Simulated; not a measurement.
Cost and result for the atomization energy of C$_{2}$H$_{5}$FSi, SMILES `C=C(F)[SiH3]` (9 atoms, 8 bonds).

```xyz
9

C    -0.644   -0.430   -1.373
C     0.357   -0.137   -0.558
F     1.626   -0.193   -1.029
Si    0.227    0.368    1.245
H    -0.472   -0.713   -2.405
H    -1.661   -0.389   -1.008
H    -1.213    0.381    1.603
H     0.962   -0.604    2.093
H     0.818    1.717    1.432
```

The species carries charge 0 and has multiplicity 1. Geometry: relaxed with PBE0-D4/def2-TZVP. Program: an electronic-structure code. All runs use 2 threads of an Arm Neoverse V2 on a shared host. Times are those of one run each, without the atoms' runs, and a repeat can differ threefold. Electronic energies, without spin–orbit coupling; frozen cores. CCSD(T)/CBS adds CCSD(T) − MP2 in def2-TZVPP to the MP2 limit, and its time is that of the two runs behind it. T1 = 0.013. B3LYP takes the VWN-RPA correlation (the form of Gaussian; ORCA's B3LYP/G). HSE06 is the plane-wave form, built on full-range PBE exchange.

CCSD(T)/CBS is a level of theory with its own doubt, some kJ/mol a heavy atom from the limit and from the frozen cores, so smaller differences don't rank the functionals.

```csv
level,functions,wall time
revPBE-D4/def2-TZVPP,205,1.7 s
CCSD(T)/def2-SVP,85,2.1 s
PBE-D4/def2-TZVPP (with forces),205,2.2 s
BHLYP-D4/def2-TZVPP,205,2.4 s
HSE06-D4/def2-TZVPP,205,2.6 s
B3LYP-D4/def2-TZVPP (with forces),205,3.5 s
B2PLYP/def2-TZVPP,205,4.2 s
ωB97X-V/def2-TZVPP,205,7 s
B97M-V/def2-TZVPP,205,7.5 s
ωB97M-V/def2-TZVPP (with forces),205,9.5 s
MP2/def2-QZVPP,391,15 s
CCSD(T)/def2-TZVPP,205,56 s
CCSD(T)/CBS(def2),–,71 s
```

Task: What atomization energy does each give, and how far from CCSD(T)/CBS? (An estimate is asked.)

Result: Computed: 
```csv
level,atomization (kcal/mol),difference from CCSD(T)/CBS,per bond
revPBE-D4/def2-TZVPP,777.8,-3.9,-0.5
CCSD(T)/def2-SVP,741.4,-40.3,-5.0
PBE-D4/def2-TZVPP (with forces),796.0,14.3,1.8
BHLYP-D4/def2-TZVPP,760.7,-21.0,-2.6
HSE06-D4/def2-TZVPP,782.2,0.5,0.1
B3LYP-D4/def2-TZVPP (with forces),782.9,1.2,0.1
B2PLYP/def2-TZVPP,774.3,-7.4,-0.9
ωB97X-V/def2-TZVPP,784.6,2.9,0.4
B97M-V/def2-TZVPP,783.8,2.1,0.3
ωB97M-V/def2-TZVPP (with forces),784.1,2.4,0.3
MP2/def2-QZVPP,783.4,1.7,0.2
CCSD(T)/def2-TZVPP,762.3,-19.4,-2.4
CCSD(T)/CBS(def2),781.7,0.0,0.0
```

In def2-TZVPP, CCSD(T) changes the Hartree–Fock value by +183.8 kcal/mol (the triples alone add +11.2 kcal/mol) and MP2 changes it by +193.4 kcal/mol; breaking electron pairs costs correlation energy, which Hartree–Fock lacks. From PBE to PBE0 (25 % exact exchange), in def2-TZVPP and without D4, the atomization energy moves by −13.8 kcal/mol: exact exchange takes away binding that semilocal exchange gives to molecules. The D4 term adds +5.8 kcal/mol with B3LYP and +3.0 kcal/mol with PBE0; it sums over pairs of atoms, weighted by their polarisabilities, and B3LYP, whose exchange is more repulsive, gets the larger term.
